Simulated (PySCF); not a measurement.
hexanethiol (C₆H₁₄S), SMILES CCCCCCS. Atoms are numbered in the order given.

```xyz
21

C      0.4326    -4.3322     0.0000
C     -0.4582    -3.0910     0.0000
C      0.3292    -1.7797     0.0000
C     -0.5547    -0.5322     0.0000
C      0.2403     0.7749     0.0000
C     -0.6560     2.0099     0.0000
S      0.3829     3.5289     0.0000
H      1.0857    -4.3542    -0.8883
H     -0.1619    -5.2595     0.0000
H      1.0857    -4.3542     0.8883
H     -1.1250    -3.1127    -0.8810
H     -1.1250    -3.1127     0.8810
H      0.9964    -1.7541    -0.8813
H      0.9964    -1.7541     0.8813
H     -1.2207    -0.5560    -0.8819
H     -1.2207    -0.5560     0.8819
H      0.9026     0.8060    -0.8830
H      0.9026     0.8060     0.8830
H     -1.3032     2.0113     0.8910
H     -1.3032     2.0113    -0.8910
H     -0.6357     4.4190     0.0000
```

Coordinates come from a B3LYP-D3(BJ)/def2-SVP optimisation. Other conformers were not sampled.

These are M06-2X/def2-SVP in PySCF values and carry that method's errors.

ESP charges are fitted to the potential on shells at 1.4 to 2.0 van der Waals radii. Atomic charges (e):

```csv
atom,ESP fit,IAO,meta-Löwdin,Löwdin
C1,-0.44,-0.38,?,-0.07
C2,0.26,-0.23,?,-0.05
C3,0.05,-0.23,?,-0.05
C4,-0.29,-0.23,-0.15,-0.04
C5,0.28,-0.23,-0.16,-0.06
C6,-0.35,-0.30,-0.20,-0.14
S7,-0.33,-0.07,?,0.11
H8,0.10,0.12,0.09,0.03
H9,0.10,0.13,0.09,0.03
H10,0.10,0.12,0.09,0.03
H11,-0.04,0.12,0.08,0.02
H12,-0.04,0.12,0.08,0.02
H13,-0.01,0.11,?,0.02
H14,-0.01,0.11,?,0.02
H15,0.06,0.11,?,0.02
H16,0.06,0.11,?,0.02
H17,0.01,0.13,0.09,0.03
H18,0.01,0.13,0.09,0.03
H19,0.13,0.13,0.10,0.02
H20,0.13,0.13,0.10,0.02
H21,0.21,0.08,?,-0.03
```

Fill in the missing entries. (The exact figures need the calculation; the answer reports its results.)


- C1, meta-Löwdin: -0.28
- C2, meta-Löwdin: -0.15
- C3, meta-Löwdin: -0.15
- S7, meta-Löwdin: -0.11
- H13, meta-Löwdin: 0.08
- H14, meta-Löwdin: 0.08
- H15, meta-Löwdin: 0.08
- H16, meta-Löwdin: 0.08
- H21, meta-Löwdin: 0.07

Give the Mayer and Wiberg (Löwdin basis) orders of the bonds. (The exact figures need the calculation; the answer reports its results.)


```tsv
bond	Mayer	Wiberg
C1–C2	1.09	1.06
C2–C3	1.07	1.04
C3–C4	1.07	1.04
C4–C5	1.08	1.03
C5–C6	1.05	1.06
C6–S7	1.03	1.12
C1–H8	0.97	0.96
C1–H9	0.97	0.96
C1–H10	0.97	0.96
C2–H11	0.95	0.94
C2–H12	0.95	0.94
C3–H13	0.95	0.94
C3–H14	0.95	0.94
C4–H15	0.95	0.93
C4–H16	0.95	0.93
C5–H17	0.95	0.94
C5–H18	0.95	0.94
C6–H19	0.95	0.96
C6–H20	0.95	0.96
S7–H21	0.96	1.07
```
